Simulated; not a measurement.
Species: Cf. Configuration: [Rn] 5f10 7s2.

All-electron calculation, Dirac Kohn-Sham, PBE, spin-unpolarised, spherical densities, finite nucleus; open shells are shared between the two j in proportion to 2j + 1; Fermi nuclear charge, rms radius 5.84 fm (estimated from 0.836 A^(1/3) + 0.57 fm). Program: a radial shooting solver on a logarithmic mesh with Libxc functionals.

Energy parts (Ry):
| part | energy |
|---|---|
| total | -66151.1009 |
| kinetic | 83963.0185 |
| electron-nucleus | -173495.1073 |
| Hartree | 24459.5282 |
| exchange-correlation | -1078.5403 |

Orbitals (lengths in bohr, moments of r in powers of bohr):
| orbital | occ. | eigenvalue (Ry) | <1/r> |
|---|---|---|---|
| 1s1/2 | 2 | -9930.166 | 137.7 |
| 2s1/2 | 2 | -1900.560 | 35.37 |
| 2p1/2 | 2 | -1839.322 | 35.41 |
| 2p3/2 | 4 | -1452.293 | 24.53 |
| 3s1/2 | 2 | -489.2491 | 12.77 |
| 3p1/2 | 2 | -460.6871 | 12.70 |
| 3p3/2 | 4 | -370.0410 | 9.809 |
| 3d3/2 | 4 | -324.8257 | 9.713 |
| 3d5/2 | 6 | -307.1400 | 9.171 |
| 4s1/2 | 2 | -129.0605 | 5.481 |
| 4p1/2 | 2 | -115.8122 | 5.376 |
| 4p3/2 | 4 | -91.43524 | 4.387 |
| 4d3/2 | 4 | -70.41156 | 4.213 |
| 4d5/2 | 6 | -66.03574 | 4.022 |
| 4f5/2 | 6 | -38.33942 | 3.778 |
| 4f7/2 | 8 | -37.14022 | 3.707 |
| 5s1/2 | 2 | -29.34371 | 2.477 |
| 5p1/2 | 2 | -23.93467 | 2.367 |
| 5p3/2 | 4 | -17.74351 | 1.990 |
| 5d3/2 | 4 | -9.80257 | 1.770 |
| 5d5/2 | 6 | -8.88225 | 1.694 |
| 6s1/2 | 2 | -4.09912 | 1.029 |
| 6p1/2 | 2 | -2.50946 | 0.9095 |
| 6p3/2 | 4 | -1.56238 | 0.7408 |
| 5f5/2 | 4.28571 | -0.35875 | 1.151 |
| 7s1/2 | 2 | -0.29263 | 0.3174 |
| 5f7/2 | 5.71429 | -0.24016 | 1.110 |
| 7p1/2 | 0 | -0.09661 | 0.2266 |
| 6d3/2 | 0 | -0.07718 | 0.3743 |
| 7p3/2 | 0 | -0.05605 | 0.1845 |
| 6d5/2 | 0 | -0.04826 | 0.3286 |

The highest occupied level is 5f7/2 at -3.268 eV. The density falls to 0.001 e/bohr^3 at r = 5.08 bohr. For comparison, the ionisation energy in NIST's Atomic Spectra Database is 6.282 eV (measured). In exact Kohn-Sham theory the highest level is minus the ionisation energy, but local and semilocal functionals leave it too shallow, through self-interaction and a potential that decays too fast; potentials with the right tail come closer. The electron density at the nucleus is 1.028e+07 e/bohr^3.

Beside tabulated values, note that spin-unpolarised runs miss the spin-polarisation part of the exchange energy of open shells.

Run time: the calculation behind this took 0.32 s of wall time on one thread (processor not recorded).
